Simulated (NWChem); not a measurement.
```json
[
 {"": "A", "SMILES": "[NH2][Al]([Cl])[Br]", "formula": "AlNH2BrCl", "geometry optimised at": "B3LYP/6-31G* (spherical d)"},
 {"": "B", "SMILES": "C[O][Sb]([F])[F]", "formula": "CH3F2OSb", "geometry optimised at": "PBE0/def2-SVP"},
 {"": "C", "SMILES": "[Br][Mg][Br]", "formula": "MgBr2", "geometry optimised at": "PBE0/def2-SVP"},
 {"": "D", "SMILES": "[CH3][SbH2]", "formula": "CH5Sb", "geometry optimised at": "PBE0/def2-SVP"}
]
```

Task: Rank by dipole moment, lowest first, as NWChem gives it at PBE0/def2-SVP; def2 core potentials past Kr. Flexible species stand in one conformer each, which need not be the lowest.

Result: C (0.00 D), D (0.69 D), B (2.16 D), A (2.57 D)
